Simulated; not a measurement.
Input:

Input:
```yaml
crystal:
  periodic: [false, false, false]
  atoms:
    - {symbol: Pb, position_ang: [-0.00000000, -0.00000000, -0.17080970]}
    - {symbol: O, position_ang: [0.00000000, 0.00000000, 1.75079948]}
basis:
  gaussian:
    orbitals: def2-TZVPP
hamiltonian:
  xc: pbe
magnetization: {spin_polarized: false}
correlation: {method: rpa, electrons: outside_noble_gas}
```

Question: Predict the final energy.

Answer: -267.15572 Eh (RPA@PBE/def2-TZVPP). The basis has 81 functions, and Pb carries the def2 effective core potential. Ten further core orbitals (O 1s and Pb 5s, 5p and 5d) are frozen, leaving 5 occupied orbitals correlated.
